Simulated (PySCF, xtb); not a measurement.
CBrF3, SMILES FC(F)(Br)F.

Geometry: B3LYP-D3(BJ)/def2-SVP.

Level of theory: IEF-PCM-ωB97X/def2-SVP (PySCF 2.14.0).

The values are the electrostatic part of the solvation free energy, E(continuum) − E(gas) at the gas-phase geometry, in a cavity of scaled van der Waals radii (PySCF's table); cavitation and dispersion terms are not included. In vacuum the orbital gap is 13.13 eV. The dipole moment in vacuum is 0.37 D.

Computed values in water (ε = 78.36), benzene (ε = 2.27), acetonitrile (ε = 35.69):
```tsv
solvent	ε	ΔG(elec) (kcal/mol)	dipole (D)	gap (eV)
water	78.36	-0.8	0.43	13.18
benzene	2.27	-0.3	0.40	13.15
acetonitrile	35.69	-0.8	0.43	13.18
```

For comparison, GFN2-xTB/ALPB(water) (xtb, at the GFN2-xTB geometry, all terms of that model) gives 2.1 kcal/mol.
